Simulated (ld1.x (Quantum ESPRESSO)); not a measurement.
## Pseudopotential generation for gold (Au): ultrasoft, PBE, scalar-relativistic.

* Element: gold (Au)
* Generator: ld1.x (Quantum ESPRESSO) 7.5
* Type: ultrasoft
* Functional: PBE
* Relativity: scalar-relativistic
* Frozen core: [Kr] 4d10 4f14
* Valence charge: 19
* Reference configuration: 5s2 5p6 5d10 6s1 6p0
* Partial waves: 5s (bound): rcut 1.35, rcutus 1.65 bohr; 6s (bound): rcut 1.35, rcutus 1.65 bohr; 5p (bound): rcut 1.80, rcutus 1.90 bohr; 6p (bound, empty): rcut 1.80, rcutus 1.90 bohr; 5d (bound): rcut 1.75, rcutus 2.20 bohr; 5d channel at 0.7 Ry: rcut 1.75, rcutus 2.20 bohr; 5f channel at 0.15 Ry: rcut 1.60, rcutus 2.00 bohr
* Local potential: all-electron potential smoothed inside 1.75 bohr (lloc = -2)
* Core correction: Bessel-smoothed model core inside 0.80 bohr
* Augmentation charge: PSQ, inside the norm-conserving radii

All-electron outer shells of the reference configuration (PBE, scalar-relativistic, ld1.x):

| shell | level (eV) | outermost node (bohr) | outermost maximum (bohr) |
| --- | --- | --- | --- |
| 4d | -325.90 | 0.20 | 0.41 |
| 5s | -108.37 | 0.48 | 0.84 |
| 4f | -81.12 | – | 0.37 |
| 5p | -59.78 | 0.52 | 0.96 |
| 5d | -6.88 | 0.56 | 1.21 |
| 6s | -5.76 | 1.11 | 2.32 |
| 6p | -0.77 | 1.32 | 3.64 |

Calculated quality:

```
Cutoffs needed                            : 35 Ry and 55 Ry (the cutoffs (Ry, on a coarse ladder) from which the occupation-weighted sum of valence levels, in a spherical-Bessel basis at the reference potential, stays within 10 and 1 mRy of its value at 400 Ry)
Ghost test                                : no extra level below or beside the all-electron valence levels (s, p, d, f tested) (spherical-Bessel basis up to 400 Ry, 20 bohr box)
Configuration tests                       : test run stopped at test 6 of 7 (negative rho), 1 before it not solved; not counted: 5s2 5p6 5d7 6s0 6p0 (solver errors, printed error -2195 eV)
Lowest eigenvalue of the overlap operator : 0.07 (s channel)
Density cutoff estimated by the generator : 234 Ry
```

Generation and tests took about 2.4 s on one core of a shared server CPU.
